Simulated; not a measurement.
A made-up structure of C₂H₂BO, doublet:

C1  (0.552, 0.686, 0.135)
C2  (-0.144, -0.423, 0.127)
B3  (-1.232, -0.847, -0.756)
O4  (-0.877, -1.711, 0.198)
H5  (0.373, 1.478, -0.583)
H6  (1.328, 0.817, 0.878)
(Å)

It is relaxed with PBE-D4/def2-SVP and then PBE0-D4/def2-TZVP. Atoms count as bonded within 1.22 times the sum of their covalent radii (H–H: 0.88 Å). The end point is not checked to be a true minimum.

(1) Does its bonding change? (Judge from chemistry; the calculation decides.)

Results:

(1) Computed: No: no bond forms or breaks.

Where it ends: The first stage lowers the energy by 1.38 eV in 9 steps. It ends as C₂H₂BO ([CH2][C]1[B][O]1):
C1  (0.533, 0.707, 0.101)
C2  (-0.345, -0.205, -0.234)
B3  (-1.372, -1.176, -0.687)
O4  (-0.611, -1.519, 0.355)
H5  (0.578, 1.629, -0.464)
H6  (1.217, 0.564, 0.929)
(Å)

Labels in which every atom is bracketed show which atoms are joined, not bond orders.

For scale, one of the runs: PBE0-D4/def2-TZVP relaxation, 136 basis functions, launched by `dft run in.yaml --threads 2 --pin off --events-out ev --progress --plain --max-ram 4352MiB`. The run took about 30 s on 2 CPU threads of an Arm Neoverse V1 (shared host).
